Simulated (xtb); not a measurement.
C2H6Cd, charge +1, doublet, geometry from GFN2-xTB (such geometries of metal compounds can be far from the true shape) (a state made from the parent by changing its charge; the spin is typed, not shown lowest).

Here is a job for xtb.
```
$ xtb mol.xyz --gfn 0 --chrg 1 --uhf 1 --json

# file mol.xyz
9

Cd    -0.00037268     0.00343970     0.00023157
C      1.73182186     0.27276271    -1.39398400
H      2.38256325    -0.58009537    -1.20848620
H      2.17886356     1.22547614    -1.11533101
H      1.29760715     0.27539917    -2.39231866
C     -1.72996139    -0.28993399     1.39282796
H     -2.18648018    -1.22965941     1.08664593
H     -2.37381884     0.57386956     1.23647050
H     -1.29200896    -0.32706786     2.38884011
```

**Question.** Give the partial charges in atom order at the level GFN0-xTB (xtb).

**Answer.** Cd1 0.08, C2 -0.32, H3 0.26, H4 0.26, H5 0.26, C6 -0.32, H7 0.26, H8 0.26, H9 0.26

**Question.** What total energy does GFN0-xTB give?

**Answer.** -6.650291 Ha
